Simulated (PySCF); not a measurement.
PySCF input for C₂H₆BFO, SMILES COB(C)F, B3LYP/def2-TZVP. The structure is a stationary point at r2SCAN-D4/def2-SVP. One conformer was computed; it need not be the lowest.

```python
import numpy as np
from pyscf import gto, scf, dft, lo
from pyscf.data import radii
from pyscf.prop.polarizability import rks as pol

mol = gto.M(
    atom='''
    B    -0.05605648    0.00465185    0.53114991
    F    -0.56923977   -0.43442752    1.68494731
    C     0.93437304    1.22302799    0.51617845
    H     1.82772353    1.02486629   -0.09846631
    H     1.25832231    1.50466123    1.52795786
    H     0.44341730    2.10383226    0.06532471
    O    -0.47420887   -0.66630269   -0.56762921
    C    -0.03092328   -0.33273250   -1.86551568
    H     1.03393812   -0.58727414   -2.00523282
    H    -0.62254896   -0.91163783   -2.58898114
    H    -0.16443943    0.74078903   -2.08382053
    ''',
    basis='def2-TZVP',
    charge=0,
    spin=0,
    max_memory=1600,
    verbose=4,
)
mf = dft.RKS(mol, xc='b3lyp').density_fit(auxbasis='def2-universal-jkfit')
mf.grids.level = 3
mf.conv_tol = 1e-10
mf.max_cycle = 100
mf.kernel()
mf.analyze()

# [left out here: the lines that compute and print the populations, bond orders, multipoles, ESP charges and polarizability]
```

Output:

```
PySCF version 2.14.0

[INPUT] verbose = 4
[INPUT] num. atoms = 11
[INPUT] num. electrons = 40
[INPUT] charge = 0
[INPUT] spin (= nelec alpha-beta = 2S) = 0
[INPUT] symmetry False subgroup None
[INPUT] Mole.unit = angstrom
[INPUT] Symbol           X                Y                Z      unit          X                Y                Z       unit  Magmom
[INPUT]  1 B     -0.056056480000   0.004651850000   0.531149910000 AA   -0.105931394707   0.008790722473   1.003727860987 Bohr   0.0
[INPUT]  2 F     -0.569239770000  -0.434427520000   1.684947310000 AA   -1.075707264510  -0.820949033774   3.184088950223 Bohr   0.0
[INPUT]  3 C      0.934373040000   1.223027990000   0.516178450000 AA    1.765709143777   2.311187943777   0.975435901903 Bohr   0.0
[INPUT]  4 H      1.827723530000   1.024866290000  -0.098466310000 AA    3.453896903123   1.936716602399  -0.186074358397 Bohr   0.0
[INPUT]  5 H      1.258322310000   1.504661230000   1.527957860000 AA    2.377884542330   2.843397634951   2.887421885277 Bohr   0.0
[INPUT]  6 H      0.443417300000   2.103832260000   0.065324710000 AA    0.837937255894   3.975666783425   0.123445811067 Bohr   0.0
[INPUT]  7 O     -0.474208870000  -0.666302690000  -0.567629210000 AA   -0.896124890139  -1.259129600161  -1.072663747203 Bohr   0.0
[INPUT]  8 C     -0.030923280000  -0.332732500000  -1.865515680000 AA   -0.058436530073  -0.628773297742  -3.525313716282 Bohr   0.0
[INPUT]  9 H      1.033938120000  -0.587274140000  -2.005232820000 AA    1.953859876548  -1.109787284639  -3.789340845789 Bohr   0.0
[INPUT] 10 H     -0.622548960000  -0.911637830000  -2.588981140000 AA   -1.176447033533  -1.722745823493  -4.892465296264 Bohr   0.0
[INPUT] 11 H     -0.164439430000   0.740789030000  -2.083820530000 AA   -0.310745486780   1.399888382782  -3.937850094446 Bohr   0.0

nuclear repulsion = 171.275216730099
number of shells = 79
number of NR pGTOs = 278
number of NR cGTOs = 191
basis = def2-TZVP
ecp = {}


[settings echo left out]
init E= -280.273884505513
  HOMO = -0.382202840284201  LUMO = -0.0410081386236776  gap/eV = 9.28438
cycle= 1 E= -279.863439306241  delta_E= 0.41  |g|= 0.822  |ddm|=  2.3
  HOMO = -0.196845407342718  LUMO = 0.0232142487770091  gap/eV = 5.98813
cycle= 2 E= -279.699106577732  delta_E= 0.164  |g|= 1.29  |ddm|= 1.21
  HOMO = -0.320278054636816  LUMO = 0.0167269351121765  gap/eV = 9.17037
cycle= 3 E= -279.978874497979  delta_E= -0.28  |g|= 0.131  |ddm|= 0.81
  HOMO = -0.321108185937424  LUMO = 0.0139097130936339  gap/eV = 9.11630
cycle= 4 E= -279.981980985889  delta_E= -0.00311  |g|= 0.0495  |ddm|= 0.0927
  HOMO = -0.323538093897325  LUMO = 0.0145943187720736  gap/eV = 9.20105
cycle= 5 E= -279.982384635368  delta_E= -0.000404  |g|= 0.0146  |ddm|= 0.0268
  HOMO = -0.322481349132633  LUMO = 0.0148924803505858  gap/eV = 9.18041
cycle= 6 E= -279.982415102481  delta_E= -3.05e-05  |g|= 0.00417  |ddm|= 0.00837
  HOMO = -0.322742162631309  LUMO = 0.0148030743284073  gap/eV = 9.18507
cycle= 7 E= -279.982418295847  delta_E= -3.19e-06  |g|= 0.000305  |ddm|= 0.00237
  HOMO = -0.322785148017759  LUMO = 0.0148050410916114  gap/eV = 9.18630
cycle= 8 E= -279.982418315837  delta_E= -2e-08  |g|= 9.91e-05  |ddm|= 0.00037
  HOMO = -0.322774837902549  LUMO = 0.0148067361734837  gap/eV = 9.18606
cycle= 9 E= -279.982418318215  delta_E= -2.38e-09  |g|= 1.84e-05  |ddm|= 8.99e-05
  HOMO = -0.322776289185783  LUMO = 0.0148059755783232  gap/eV = 9.18608
cycle= 10 E= -279.982418318287  delta_E= -7.21e-11  |g|= 4.96e-06  |ddm|= 1.8e-05
  HOMO = -0.322774844732095  LUMO = 0.0148063531096631  gap/eV = 9.18605
Extra cycle  E= -279.982418318285  delta_E= 2.16e-12  |g|= 6.2e-06  |ddm|= 7.74e-06
converged SCF energy = -279.982418318285
**** SCF Summaries ****
Total Energy =                        -279.982418318284886
Nuclear Repulsion Energy =             171.275216730098663
One-electron Energy =                 -722.642984898011264
Two-electron Energy =                  271.385349849627687
Two-electron Coulomb Energy =          307.709139235103237
DFT Exchange-Correlation Energy =      -36.323789385475528
HOMO-LUMO gap [eV] =                     9.186052287566064
**** MO energy ****
MO #1   energy= -24.6687660953231  occ= 2
MO #2   energy= -19.1482357050887  occ= 2
MO #3   energy= -10.2343852588944  occ= 2
MO #4   energy= -10.1583851981217  occ= 2
MO #5   energy= -6.80597963175861  occ= 2
MO #6   energy= -1.19679672537522  occ= 2
MO #7   energy= -1.04617748518109  occ= 2
MO #8   energy= -0.71111915857687  occ= 2
MO #9   energy= -0.707669644892354 occ= 2
MO #10  energy= -0.550254654231725 occ= 2
MO #11  energy= -0.512557573686603 occ= 2
MO #12  energy= -0.479257417067177 occ= 2
MO #13  energy= -0.475589464290379 occ= 2
MO #14  energy= -0.441062222011016 occ= 2
MO #15  energy= -0.427092574878073 occ= 2
MO #16  energy= -0.403254082377495 occ= 2
MO #17  energy= -0.399052828678492 occ= 2
MO #18  energy= -0.373666095568677 occ= 2
MO #19  energy= -0.323533514982659 occ= 2
[...]
pop of  0 B 4dyz          0.00072
pop of  0 B 4dz^2         0.00079
pop of  0 B 4dxz          0.00064
pop of  0 B 4dx2-y2       0.00038
pop of  0 B 4f-3          0.00028
pop of  0 B 4f-2          0.00034
pop of  0 B 4f-1          0.00049
pop of  0 B 4f+0          0.00059
pop of  0 B 4f+1          0.00040
pop of  0 B 4f+2          0.00012
pop of  0 B 4f+3          0.00042
pop of  1 F 1s            1.99996
pop of  1 F 2s            1.77280
pop of  1 F 3s            0.00293
pop of  1 F 4s            0.00086
pop of  1 F 5s            0.00002
pop of  1 F 2px           1.85560
pop of  1 F 2py           1.87726
pop of  1 F 2pz           1.78732
pop of  1 F 3px           0.00171
pop of  1 F 3py           0.00249
pop of  1 F 3pz           0.00126
pop of  1 F 4px           0.00017
pop of  1 F 4py           0.00015
pop of  1 F 4pz           0.00035
pop of  1 F 3dxy          0.00045
pop of  1 F 3dyz          0.00192
pop of  1 F 3dz^2         0.00254
pop of  1 F 3dxz          0.00228
pop of  1 F 3dx2-y2       0.00043
pop of  1 F 4dxy          0.00006
pop of  1 F 4dyz          0.00026
pop of  1 F 4dz^2         0.00035
pop of  1 F 4dxz          0.00032
pop of  1 F 4dx2-y2       0.00005
pop of  1 F 4f-3          0.00000
pop of  1 F 4f-2          0.00006
pop of  1 F 4f-1          0.00011
pop of  1 F 4f+0          0.00007
pop of  1 F 4f+1          0.00013
pop of  1 F 4f+2          0.00004
pop of  1 F 4f+3          0.00000
pop of  2 C 1s            1.99988
pop of  2 C 2s            1.03531
pop of  2 C 3s            0.00200
pop of  2 C 4s            0.00116
pop of  2 C 5s            0.00004
pop of  2 C 2px           1.14189
pop of  2 C 2py           1.16678
pop of  2 C 2pz           1.12574
pop of  2 C 3px           0.00176
pop of  2 C 3py           0.00166
pop of  2 C 3pz           0.00202
pop of  2 C 4px           0.00024
pop of  2 C 4py           0.00033
pop of  2 C 4pz           0.00033
pop of  2 C 3dxy          0.00094
pop of  2 C 3dyz          0.00073
pop of  2 C 3dz^2         0.00088
pop of  2 C 3dxz          0.00109
pop of  2 C 3dx2-y2       0.00011
pop of  2 C 4dxy          0.00017
pop of  2 C 4dyz          0.00027
pop of  2 C 4dz^2         0.00016
pop of  2 C 4dxz          0.00031
pop of  2 C 4dx2-y2       0.00027
pop of  2 C 4f-3          0.00011
pop of  2 C 4f-2          0.00040
pop of  2 C 4f-1          0.00022
pop of  2 C 4f+0          0.00055
pop of  2 C 4f+1          0.00046
pop of  2 C 4f+2          0.00005
pop of  2 C 4f+3          0.00064
pop of  3 H 1s            0.86878
pop of  3 H 2s            0.00329
pop of  3 H 3s            0.00224
pop of  3 H 2px           0.00049
pop of  3 H 2py           0.00007
pop of  3 H 2pz           0.00018
pop of  4 H 1s            0.86296
pop of  4 H 2s            0.00422
pop of  4 H 3s            0.00241
pop of  4 H 2px           0.00007
pop of  4 H 2py           0.00008
pop of  4 H 2pz           0.00051
pop of  5 H 1s            0.86248
pop of  5 H 2s            0.00343
pop of  5 H 3s            0.00227
pop of  5 H 2px           0.00013
pop of  5 H 2py           0.00050
pop of  5 H 2pz           0.00010
pop of  6 O 1s            1.99994
pop of  6 O 2s            1.54067
pop of  6 O 3s            0.00337
pop of  6 O 4s            0.00084
pop of  6 O 5s            0.00003
pop of  6 O 2px           1.73271
pop of  6 O 2py           1.74835
pop of  6 O 2pz           1.32684
pop of  6 O 3px           0.00335
pop of  6 O 3py           0.00358
pop of  6 O 3pz           0.00449
pop of  6 O 4px           0.00034
pop of  6 O 4py           0.00036
pop of  6 O 4pz           0.00018
pop of  6 O 3dxy          0.00230
pop of  6 O 3dyz          0.00230
pop of  6 O 3dz^2         0.00127
pop of  6 O 3dxz          0.00162
pop of  6 O 3dx2-y2       0.00186
pop of  6 O 4dxy          0.00021
pop of  6 O 4dyz          0.00020
pop of  6 O 4dz^2         0.00012
pop of  6 O 4dxz          0.00012
pop of  6 O 4dx2-y2       0.00013
pop of  6 O 4f-3          0.00002
pop of  6 O 4f-2          0.00007
pop of  6 O 4f-1          0.00046
pop of  6 O 4f+0          0.00030
pop of  6 O 4f+1          0.00035
pop of  6 O 4f+2          0.00005
pop of  6 O 4f+3          0.00003
pop of  7 C 1s            1.99989
pop of  7 C 2s            1.01357
pop of  7 C 3s            0.00344
pop of  7 C 4s            0.00102
pop of  7 C 5s            0.00008
pop of  7 C 2px           1.10465
pop of  7 C 2py           1.11911
pop of  7 C 2pz           0.83039
pop of  7 C 3px           0.00386
pop of  7 C 3py           0.00393
pop of  7 C 3pz           0.00557
pop of  7 C 4px           0.00026
pop of  7 C 4py           0.00024
pop of  7 C 4pz           0.00067
pop of  7 C 3dxy          0.00072
pop of  7 C 3dyz          0.00218
pop of  7 C 3dz^2         0.00280
pop of  7 C 3dxz          0.00232
pop of  7 C 3dx2-y2       0.00187
pop of  7 C 4dxy          0.00013
pop of  7 C 4dyz          0.00025
pop of  7 C 4dz^2         0.00009
pop of  7 C 4dxz          0.00018
pop of  7 C 4dx2-y2       0.00017
pop of  7 C 4f-3          0.00062
pop of  7 C 4f-2          0.00007
pop of  7 C 4f-1          0.00031
pop of  7 C 4f+0          0.00049
pop of  7 C 4f+1          0.00050
pop of  7 C 4f+2          0.00005
pop of  7 C 4f+3          0.00035
pop of  8 H 1s            0.88732
pop of  8 H 2s            0.00442
pop of  8 H 3s            0.00267
pop of  8 H 2px           0.00080
pop of  8 H 2py           0.00014
pop of  8 H 2pz           0.00016
pop of  9 H 1s            0.86621
pop of  9 H 2s            0.00512
pop of  9 H 3s            0.00282
pop of  9 H 2px           0.00029
pop of  9 H 2py           0.00029
pop of  9 H 2pz           0.00035
pop of  10 H 1s           0.88977
pop of  10 H 2s           0.00431
pop of  10 H 3s           0.00264
pop of  10 H 2px          0.00010
pop of  10 H 2py          0.00083
pop of  10 H 2pz          0.00018
 [note: PySCF takes these on meta-Lowdin orbitals]
 ** Mulliken atomic charges  **
charge of    0B =      0.55733
charge of    1F =     -0.31196
charge of    2C =     -0.48650
charge of    3H =      0.12495
charge of    4H =      0.12974
charge of    5H =      0.13108
charge of    6O =     -0.37643
charge of    7C =     -0.09981
charge of    8H =      0.10450
charge of    9H =      0.12492
charge of   10H =      0.10218
Dipole moment(X, Y, Z, Debye):  1.27342,  1.24833, -2.13244
Mulliken charges [ 0.3923 -0.2578 -0.44    0.1219  0.1327  0.1299 -0.2708 -0.163   0.1135
  0.1317  0.1096] spin [0. 0. 0. 0. 0. 0. 0. 0. 0. 0. 0.]
lowdin charges [-0.8828  0.3155 -0.2643  0.1467  0.1465  0.1531  0.3475 -0.2991  0.1108
  0.1143  0.1117] spin [0. 0. 0. 0. 0. 0. 0. 0. 0. 0. 0.]
meta_lowdin charges [ 0.5573 -0.312  -0.4865  0.1249  0.1297  0.1311 -0.3764 -0.0998  0.1045
  0.1249  0.1022] spin [0. 0. 0. 0. 0. 0. 0. 0. 0. 0. 0.]
IAO charges [ 0.6453 -0.3367 -0.6157  0.1533  0.1606  0.1597 -0.4022 -0.181   0.132
  0.1559  0.1289] spin [0. 0. 0. 0. 0. 0. 0. 0. 0. 0. 0.]
bond order B1-F2: Mayer 1.170, Wiberg (Lowdin) 2.038
bond order B1-C3: Mayer 1.026, Wiberg (Lowdin) 1.313
bond order B1-H4: Mayer 0.016, Wiberg (Lowdin) 0.124
bond order C3-H4: Mayer 0.951, Wiberg (Lowdin) 0.859
bond order B1-H5: Mayer 0.011, Wiberg (Lowdin) 0.120
bond order C3-H5: Mayer 0.961, Wiberg (Lowdin) 0.866
bond order B1-H6: Mayer 0.023, Wiberg (Lowdin) 0.132
bond order C3-H6: Mayer 0.946, Wiberg (Lowdin) 0.851
bond order B1-O7: Mayer 1.318, Wiberg (Lowdin) 1.873
bond order B1-C8: Mayer 0.029, Wiberg (Lowdin) 0.262
bond order O7-C8: Mayer 0.916, Wiberg (Lowdin) 1.404
bond order C8-H9: Mayer 0.972, Wiberg (Lowdin) 0.931
bond order C8-H10: Mayer 0.975, Wiberg (Lowdin) 0.936
bond order C8-H11: Mayer 0.971, Wiberg (Lowdin) 0.926
dipole / D [ 1.2734  1.2483 -2.1324] traceless quadrupole (Buckingham) / D A [[-0.2854 -2.3304  1.5625]
 [-2.3304 -0.6226  1.7342]
 [ 1.5625  1.7342  0.908 ]]
ESP charges [ 0.8833 -0.3782 -0.7099  0.1547  0.1618  0.1615 -0.4315 -0.1388  0.0904
  0.1263  0.0804]
Isotropic polarizability 42.0817520052
Polarizability anisotropy 9.0497517334
 [note: PySCF takes this from the diagonal elements only; the off-diagonal ones (xy 3.22, xz 0.39, yz 2.58 bohr^3) are not zero in this frame, so the true anisotropy is larger]
```

The run converged.
